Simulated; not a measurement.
Th II, 89 electrons, occupied as [Rn] 6d2 7s1 (not the ground configuration).

Calculated with a radial shooting solver on a logarithmic mesh with Libxc functionals: non-relativistic Kohn-Sham, PBE, spin-polarised, spherical densities, point nucleus; open shells are filled with parallel spins first (spin-orbit coupling, left out, can overturn this in heavy ions); relativity is left out, which matters for an element this heavy.

Energy parts (eV):
total: -662961.90
kinetic: 662825.64
electron-nucleus: -1571958.38
Hartree: 257585.54
exchange-correlation: -11414.70

Orbitals (lengths in bohr, moments of r in powers of bohr; <r^-3> diverges for s and p1/2; r(max) is where P^2 peaks; r(90%) holds 90 % of the orbital's charge):
orbital  occ.  eigenvalue (eV)       <r^4>  r(90%)   r(max)  <r^-3>
1s up       1        -95969.03   3.582e-07  0.0299  0.01116       -
1s down     1        -95969.02   3.582e-07  0.0299  0.01116       -
2s up       1        -16567.32  0.00005630   0.108  0.06041       -
2s down     1        -16567.28  0.00005630   0.108  0.06041       -
2p up       3        -16015.16  0.00003495  0.0957  0.04676   26260
2p down     3        -16015.12  0.00003495  0.0957  0.04676   26260
3s up       1        -4145.460    0.001826   0.256   0.1635       -
3s down     1        -4145.440    0.001826   0.256   0.1635       -
3p up       3        -3876.970    0.001588   0.248   0.1533    5911
3p down     3        -3876.950    0.001588   0.248   0.1533    5911
3d up       5        -3375.514    0.001020   0.223   0.1196    1072
3d down     5        -3375.484    0.001020   0.223   0.1196    1072
4s up       1        -1035.775     0.03609   0.536   0.3579       -
4s down     1        -1035.743     0.03608   0.536   0.3579       -
4p up       3        -913.0699     0.03737   0.542   0.3548    1504
4p down     3        -913.0356     0.03737   0.542   0.3548    1504
4d up       5        -684.7424     0.03958   0.552   0.3428   249.1
4d down     5        -684.7010     0.03958   0.552   0.3428   249.1
4f up       7        -369.7355     0.04279   0.563   0.2929   62.79
4f down     7        -369.6919     0.04278   0.563   0.2929   62.80
5s up       1        -231.2491      0.6607    1.11   0.7433       -
5s down     1        -231.1384      0.6608    1.11   0.7434       -
5p up       3        -184.7376      0.8116    1.17   0.7683   347.1
5p down     3        -184.6328      0.8113    1.17   0.7683   347.0
5d up       5        -104.1032       1.387    1.34   0.8322   47.23
5d down     5        -103.9974       1.381    1.34   0.8324   47.24
6s up       1         -41.9093       16.05    2.46    1.595       -
6s down     1         -41.1521       15.51    2.43    1.587       -
6p up       3         -28.8212       26.22    2.78    1.746   58.13
6p down     3         -27.8444       25.15    2.75    1.734   60.12
6d up       2         -10.4510       121.7    4.10    2.281   4.640
6d down     0          -9.0422       116.8    4.06    2.247   4.860
7s up       1          -8.4808       553.0    5.98    3.780       -

The highest occupied level is 7s up at -8.481 eV. The configuration is held as typed, so some empty levels lie below it. Spin moment in Bohr magnetons: 3.

Time and hardware: the calculation behind this took 0.24 s on one thread (processor not recorded).
